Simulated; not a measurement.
Reactions of C$_{2}$H$_{2}$BrF, SMILES `FC=CBr`.

Isolated molecules relaxed with PBE0-D4/def2-TZVP; ΔE leaves out vibrations. CCSD(T)/CBS adds triple-zeta CCSD(T) − MP2 to the extrapolated MP2 energy (def2 sets, frozen cores). This one scheme is used for every species, atoms too. Double bonds are as drawn, so ΔE can hold a change between cis and trans. Functionals use def2-TZVPP. B3LYP here is the variant with VWN-RPA as its local correlation; programs differ in this. Open shells (•) are unrestricted, without spin–orbit coupling. Spin–orbit coupling would lower the free atoms: a little for C, F; clearly for Br. Bonds to Br are less sure, by a few kJ/mol each and by 10 to 20 or more in all where they break to atoms, as the def2 sets lack core-valence functions. Scalar relativity is left out up to krypton. Each species was taken in one conformer, which may not be the lowest.

```tsv
reaction	CCSD(T)/CBS(def2) (kJ/mol)
`F/C=C/Br` → Br• + 2 C• + F• + 2 H•	2248
`F/C=C/Br` + HBr → `Br/C=C\Br` + H–F	?
`F/C=C/Br` → `C=C(F)Br`	-6
`F/C=C/Br` + `[AlH2][SH]` → `F/C=C/[S][AlH2]` + HBr	?
`F/C=C/Br` + H₂S → `F/C=C\S` + HBr	-23
`F/C=C/Br` + `O[SiH3]` → `[SiH3]O/C=C\Br` + H–F	-22
```

(1) Fill in the missing values. (Best estimate.)

Largest T1 diagnostic: 0.013, for `F/C=C/[S][AlH2]`.

## Answers

(1) Computed: `F/C=C/Br` + HBr → `Br/C=C\Br` + H–F: -36.4 kJ/mol; `F/C=C/Br` + `[AlH2][SH]` → `F/C=C/[S][AlH2]` + HBr: -7.3 kJ/mol.

Wall times of runs on species here (2 to 10 atoms): PBE0-D4/def2-TZVPP single point (11 runs), 0.15 to 4.7 s each on 2 to 4 threads; PBE0-D4/def2-TZVP vibrational analysis (8 runs), 1.2 s to 1.9 min each on 2 threads. They ran on various AMD EPYC, Arm Neoverse and Intel Xeon processors (where recorded). Some hosts were shared, and the program was a development build.
